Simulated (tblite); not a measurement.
Species: (methylsulfonyl)acetonitrile, C3H5NO2S.
SMILES with atom numbers: `[CH3:1][S:2](=[O:3])(=[O:4])[CH2:5][C:6]#[N:7]` (hydrogens: H8, H9, H10 on C1; H11, H12 on C5)

Computed with GFN2-xTB (tblite), gas phase: Langevin dynamics at 400 K from the optimised GFN2-xTB geometry, time step 0.5 fs, friction 0.01 fs⁻¹, 2000 steps. Over the second half of the run the saved frames average 339 K.

The optimised geometry, where the run starts:
```
atom  x, y, z in Å
C1     -1.401    0.632   -0.015
S2     -0.357   -0.718   -0.611
O3     -0.964   -1.970   -0.267
O4     -0.001   -0.486   -1.976
C5      1.176   -0.581    0.418
C6      1.609    0.773    0.398
N7      1.909    1.877    0.379
H8     -0.881    1.565   -0.196
H9     -1.593    0.475    1.038
H10    -2.326    0.595   -0.577
H11     1.910   -1.244   -0.036
H12     0.920   -0.918    1.419
```

t = 100 fs, T = 426 K, E(pot) 0.306 eV above the start
```
atom  x, y, z in Å  |  force x, y, z in eV/Å
C1     -1.621    0.712    0.392    0.214   1.791  -2.604
S2     -0.598   -0.464   -0.476   -0.202  -1.830   1.368
O3     -1.198   -1.774   -0.389    0.307   0.335   0.567
O4     -0.283   -0.064   -1.776    0.251   1.232  -2.036
C5      1.025   -0.404    0.419    0.060  -0.814  -0.140
C6      1.513    0.905    0.338   -0.006   1.623   0.091
N7      1.795    2.019    0.342    0.040  -0.487  -0.103
H8     -1.036    1.601    0.574    0.309   0.162  -0.033
H9     -2.070    0.423    1.261   -0.931  -1.227   1.935
H10    -2.381    0.994   -0.364    0.261  -0.218   0.466
H11     1.730   -1.059   -0.105   -0.349  -0.179   0.243
H12     0.855   -0.658    1.453    0.046  -0.388   0.246
```

t = 200 fs, T = 288 K, E(pot) 0.473 eV above the start
```
atom  x, y, z in Å  |  force x, y, z in eV/Å
C1     -2.088    0.466    0.560   -0.112   0.838  -0.581
S2     -0.846   -0.414   -0.362    0.343   0.845  -0.670
O3     -1.071   -1.797   -0.070    0.125  -0.229  -0.359
O4     -0.831    0.073   -1.718    0.234  -0.515   0.458
C5      0.807   -0.086    0.432    0.601   1.944  -0.889
C6      1.443    1.236    0.466   -1.835  -1.815  -0.544
N7      1.866    2.285    0.414    0.626   1.153   0.144
H8     -1.756    1.454    0.871   -0.284  -0.006  -0.426
H9     -2.130   -0.167    1.376   -0.412  -0.966   1.838
H10    -3.037    0.401    0.020    0.388   0.425   0.062
H11     1.405   -0.643   -0.257    0.491  -0.770  -0.120
H12     0.804   -0.432    1.422   -0.165  -0.902   1.086
```

t = 275 fs, T = 405 K, E(pot) 0.513 eV above the start
```
atom  x, y, z in Å  |  force x, y, z in eV/Å
C1     -1.865    0.713    0.624   -0.933  -0.307   2.463
S2     -0.853   -0.526   -0.153    0.976  -1.897  -0.304
O3     -1.051   -1.883    0.386   -0.013   1.942  -0.604
O4     -0.959   -0.342   -1.571    0.009  -0.155   0.119
C5      0.950   -0.132    0.397   -1.841   0.513   2.070
C6      1.227    1.278    0.363   -0.091  -0.678  -0.939
N7      1.452    2.367    0.084   -0.091  -0.007   0.500
H8     -2.360    1.363   -0.053   -0.152   0.227  -0.786
H9     -1.160    1.280    1.222   -0.069   0.192   0.051
H10    -2.646    0.292    1.345    1.105   0.232  -1.055
H11     1.618   -0.669   -0.249    0.149  -0.379   0.149
H12     0.779   -0.501    1.480    0.951   0.317  -1.664
```

t = 425 fs, T = 316 K, E(pot) 0.505 eV above the start
```
atom  x, y, z in Å  |  force x, y, z in eV/Å
C1     -1.873    0.517    1.206    1.566  -0.319   0.124
S2     -0.964   -0.823    0.332   -1.252   1.040  -2.466
O3     -1.039   -1.972    1.184    0.495  -0.062  -0.308
O4     -1.397   -0.922   -1.087    0.792  -0.019   2.597
C5      0.724   -0.019    0.357    0.048  -0.937  -1.559
C6      0.845    1.249   -0.288   -0.611  -2.411   1.145
N7      1.087    2.187   -0.859    0.320   2.408  -1.227
H8     -2.889    0.466    0.957   -1.216   0.154  -0.569
H9     -1.374    1.453    0.853   -0.701  -0.774   0.855
H10    -1.795    0.182    2.258    0.309   0.855  -0.550
H11     1.406   -0.677   -0.229   -0.335   0.117   0.721
H12     0.914    0.041    1.386    0.585  -0.052   1.237
```

t = 475 fs, T = 332 K, E(pot) 0.375 eV above the start
```
atom  x, y, z in Å  |  force x, y, z in eV/Å
C1     -2.038    0.292    1.443   -0.071  -0.788  -1.237
S2     -0.948   -0.827    0.466   -0.286   2.782  -2.474
O3     -0.755   -2.033    1.113    0.125  -2.917   2.158
O4     -1.356   -0.928   -0.916   -0.104   0.525   0.619
C5      0.712   -0.073    0.518    1.123   0.622   0.491
C6      0.958    1.008   -0.397   -0.666   0.670  -0.407
N7      1.004    1.913   -1.110    0.159  -1.039   0.792
H8     -2.975    0.109    0.911   -0.059   0.105   0.625
H9     -1.779    1.334    1.325    0.255  -0.094   0.139
H10    -1.984   -0.114    2.437   -0.246   0.247   0.166
H11     1.342   -0.930    0.310    0.185  -0.124  -0.308
H12     0.963    0.218    1.562   -0.415   0.011  -0.564
```

t = 600 fs, T = 301 K, E(pot) 0.542 eV above the start
```
atom  x, y, z in Å  |  force x, y, z in eV/Å
C1     -1.978    0.143    1.286   -1.019   0.723  -0.525
S2     -0.831   -1.072    0.529    0.430  -0.595   0.261
O3     -0.663   -2.203    1.448   -0.039   1.451  -1.020
O4     -1.349   -1.321   -0.780   -0.087  -0.351  -0.040
C5      0.949   -0.316    0.155   -1.076  -2.208   2.471
C6      0.707    0.820   -0.528   -1.162   3.158  -1.459
N7      0.314    1.823   -0.945    0.498  -0.688   0.054
H8     -2.599   -0.388    1.987    0.165  -0.405   0.301
H9     -2.712    0.568    0.546    1.119  -0.562   0.249
H10    -1.516    0.979    1.786    0.447  -0.027   0.031
H11     1.461   -1.125   -0.278    0.437  -0.818  -0.928
H12     1.358   -0.169    1.135    0.288   0.323   0.605
```

t = 700 fs, T = 504 K, E(pot) 0.486 eV above the start
```
atom  x, y, z in Å  |  force x, y, z in eV/Å
C1     -1.912    0.177    1.205    0.691   1.451  -0.960
S2     -0.883   -1.181    0.371   -0.809  -0.352   1.012
O3     -0.603   -2.147    1.450   -0.109   1.278  -1.774
O4     -1.439   -1.663   -0.886    0.532   0.583   1.399
C5      0.649   -0.148    0.037    0.035  -0.218   1.208
C6      0.344    1.043   -0.685    0.845  -3.099   1.130
N7      0.241    1.971   -1.304   -0.606   2.772  -1.643
H8     -2.940   -0.066    1.435    0.060  -0.334  -0.324
H9     -1.879    1.136    0.556   -0.129  -1.700   0.787
H10    -1.418    0.437    2.150    0.007  -0.402  -0.393
H11     1.476   -0.761   -0.329   -0.394   0.155  -0.457
H12     0.953    0.171    1.043   -0.124  -0.133   0.015
```

t = 850 fs, T = 340 K, E(pot) 0.464 eV above the start
```
atom  x, y, z in Å  |  force x, y, z in eV/Å
C1     -1.999    0.168    1.061    0.236  -1.192   0.509
S2     -0.862   -1.092    0.368    0.131   1.781  -2.182
O3     -0.455   -2.061    1.309    0.237  -0.841   0.928
O4     -1.382   -1.509   -0.913    0.293  -0.040   0.757
C5      0.723   -0.022   -0.046    0.317  -2.279   0.577
C6      0.309    1.022   -0.877   -1.540   3.247  -2.210
N7     -0.143    1.874   -1.562    1.641  -2.963   2.418
H8     -2.988   -0.329    1.222    0.957   0.748  -0.172
H9     -1.972    0.935    0.302   -0.352   0.113   0.234
H10    -1.483    0.422    1.995   -0.612   0.216  -0.319
H11     1.349   -0.784   -0.555   -0.533   0.359  -0.411
H12     1.328    0.091    0.867   -0.776   0.851  -0.129
```

t = 900 fs
```
atom  x, y, z in Å
C1     -2.023   -0.113    1.420
S2     -0.848   -1.111    0.404
O3     -0.292   -2.107    1.213
O4     -1.391   -1.382   -0.892
C5      0.713    0.003   -0.031
C6      0.278    1.043   -0.841
N7     -0.201    1.910   -1.396
H8     -3.018   -0.387    1.061
H9     -1.736    0.905    1.167
H10    -1.864   -0.332    2.405
H11     1.390   -0.767   -0.454
H12     1.321    0.304    0.813
```

**Question.** Estimate the potential energy and the forces of this last frame.

**Answer.** 0.500 eV above the start.

| atom | Fx (eV/Å) | Fy (eV/Å) | Fz (eV/Å) |
| --- | --- | --- | --- |
| C1 | 0.084 | 0.353 | -2.914 |
| S2 | 0.652 | 2.834 | -1.306 |
| O3 | 0.556 | -1.971 | 1.109 |
| O4 | -0.233 | -0.379 | 0.304 |
| C5 | 0.365 | -2.071 | 0.810 |
| C6 | 0.152 | -0.409 | 0.266 |
| N7 | -0.494 | 1.098 | -0.795 |
| H8 | 0.273 | 0.284 | 0.164 |
| H9 | -0.433 | -0.008 | 0.093 |
| H10 | 0.323 | -0.537 | 2.227 |
| H11 | -0.722 | 0.357 | -0.553 |
| H12 | -0.525 | 0.449 | 0.596 |

The bond farthest from its length at the start is S2–C5 (1.965 against 1.851 Å), and half the difference of its two atoms' forces along it is -1.74 eV/Å (positive lengthens). The largest atomic force is 3.19 eV/Å.

The cost below is that of the whole dynamics run. Hardware: one thread, Arm Neoverse V1 (aarch64), shared host with 32 logical CPUs at a one-minute load of 24. Cost: 9.8 s, 0.18 GiB resident at most.
